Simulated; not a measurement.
Results of a calculation; reference values are marked as such.
All-electron atom: Yb II in [Kr] 4d10 4f14 5s2 5p5 6s1 5f1 (not the ground configuration).

Code: a radial shooting solver on a logarithmic mesh with Libxc functionals. Model: Dirac Kohn-Sham, PBEsol, spin-unpolarised, spherical densities, finite nucleus; open shells are shared between the two j in proportion to 2j + 1; Fermi nuclear charge, rms radius 5.3108 fm.

Energy parts (eV):
part                      energy
total                 -382817.74
kinetic                425125.35
electron-nucleus      -949574.78
Hartree                149513.52
exchange-correlation    -7881.82

Orbitals (lengths in bohr, moments of r in powers of bohr; <r^-3> diverges for s and p1/2; r(90%) holds 90 % of the orbital's charge):
orbital,occ.,eigenvalue (eV),<r^-3>,<1/r>,r(90%)
1s1/2,2,-61143.72,-,80.59,0.0357
2s1/2,2,-10367.70,-,19.46,0.129
2p1/2,2,-9892.178,-,19.44,0.114
2p3/2,4,-8845.746,13470,16.69,0.124
3s1/2,2,-2349.049,-,7.131,0.318
3p1/2,2,-2138.751,-,7.049,0.310
3p3/2,4,-1916.662,2974,6.343,0.329
3d3/2,4,-1557.883,509.4,6.233,0.302
3d5/2,6,-1509.336,441.3,6.062,0.307
4s1/2,2,-475.0572,-,2.984,0.702
4p1/2,2,-389.9410,-,2.874,0.723
4p3/2,4,-339.6544,673.0,2.628,0.770
4d3/2,4,-199.5163,99.07,2.405,0.834
4d5/2,6,-190.3695,84.14,2.344,0.852
5s1/2,2,-71.4533,-,1.115,1.73
5p1/2,1.66667,-48.0667,-,0.9844,1.97
5p3/2,3.33333,-41.6406,84.39,0.9007,2.12
4f5/2,6,-20.3228,12.82,1.765,1.31
4f7/2,8,-18.9892,12.18,1.734,1.35
6s1/2,1,-13.7288,-,0.4034,4.54
5d3/2,0,-13.2368,5.289,0.5841,3.44
5d5/2,0,-12.7639,4.395,0.5675,3.53
6p1/2,0,-9.2706,-,0.3304,5.59
6p3/2,0,-8.5386,9.834,0.3089,5.97
7s1/2,0,-4.8823,-,0.1774,10.0
5f5/2,0.428571,-2.5068,0.02940,0.1425,11.9
5f7/2,0.571429,-2.5040,0.03138,0.1424,11.9

The highest occupied level is 5f7/2 at -2.504 eV. The configuration is held as typed, so some empty levels lie below it. The density falls to 0.001 e/bohr^3 at r = 4.32 bohr.

The run behind this took 0.32 s of wall time on one thread (processor not recorded).
